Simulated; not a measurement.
Computed with an electronic-structure code on PBE0-D4/def2-TZVP structures; ΔE is electronic, products minus reactants. CBS: MP2 limit from def2 TZ/QZ plus the TZ coupled-cluster correction, frozen cores. DFT in def2-TZVPP. For Ge outer-core shells are correlated without core-valence functions, which leaves a few kJ/mol of doubt a bond. Scalar relativity is left out up to krypton. Each species was taken in one conformer, which may not be the lowest.

Consider the ligand exchange at a Ge–S bond: `Cl[SiH2][S][GeH2][Cl]` + `CN[SiH2]Cl` → `C[N]([SiH2]Cl)[GeH2][Cl]` + `S[SiH2]Cl`.

| level | ΔE (kcal/mol) |
| --- | --- |
| PBE-D4 | 10.2 |
| PBE0-D4 | 10.1 |
| PBE0 | 10.1 |
| MP2/def2-TZVPP | 7.2 |
| SCS-MP2/def2-TZVPP | 6.7 |
| CCSD/def2-TZVPP | 6.6 |
| HF/def2-QZVPP | 8.0 |
| CCSD/CBS(def2) | 7.7 |

(1) What does CCSD(T)/CBS give? (An estimate is asked.)

Largest T1 diagnostic among the species: 0.011.

Answers

(1) The program gave: +7.8 kcal/mol. The listed levels differ from it by 2.4, 2.3, 2.3, -0.6, -1.1, -1.2, 0.2, -0.1 kcal/mol.

In def2-TZVPP, CCSD(T) changes the Hartree–Fock value by −1.5 kcal/mol (the triples alone add +0.0 kcal/mol) and MP2 changes it by −0.9 kcal/mol.

CCSD(T)/CBS has its own doubt, a few kJ/mol and more with outer-core shells, so smaller differences from it don't rank the levels.

Wall times of runs on species here (6 to 13 atoms): PBE-D4/def2-TZVPP single point (4 runs), 1.6 to 14 s each on 2 threads, plus one NVIDIA H100 GPU for 2 of the runs; PBE0-D4/def2-TZVP vibrational analysis (2 runs), 44 s to 2.5 min each on 2 threads. The processor was AMD EPYC 7R13 (where recorded). Some hosts and some GPUs were shared with other jobs. The program was a development build.
